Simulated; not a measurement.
All-electron atom: Mc I in [Rn] 5f14 6d9.5 7s2 7p3 7d0.5 (fractional occupations, a model configuration). Calculated with a radial shooting solver on a logarithmic mesh with Libxc functionals: scalar-relativistic Kohn-Sham, PBEsol, spin-unpolarised, spherical densities, finite nucleus; Fermi nuclear charge, rms radius 6.1 fm (estimated from 0.836 A^(1/3) + 0.57 fm).

Normalised radial functions P(r) = r R(r), r in bohr:

| r | 6d |
|---|---|
| 0.001307 | 0.0001 |
| 0.002269 | 0.0003 |
| 0.00391 | 0.0012 |
| 0.006791 | 0.0049 |
| 0.0117 | 0.0181 |
| 0.02032 | 0.0606 |
| 0.03501 | 0.1579 |
| 0.0608 | 0.2572 |
| 0.1047 | 0.0701 |
| 0.1819 | -0.3387 |
| 0.3134 | 0.1269 |
| 0.5443 | 0.3822 |
| 0.9378 | -0.7311 |
| 1.629 | -0.8099 |
| 2.806 | -0.2203 |
| 4.873 | -0.0145 |
| 8.396 | -0.0001 |
| 14.58 | 0.0000 |
| 25.12 | 0.0000 |
| 43.63 | 0.0000 |

6d: eigenvalue -25.894 eV, 3 radial nodes at r = 0.114, 0.289, 0.669 bohr, <r> = 1.45 bohr, 90 % of the charge inside 2.14 bohr.

Timing: the run behind this needed 0.35 s of wall time on one thread (processor not recorded).
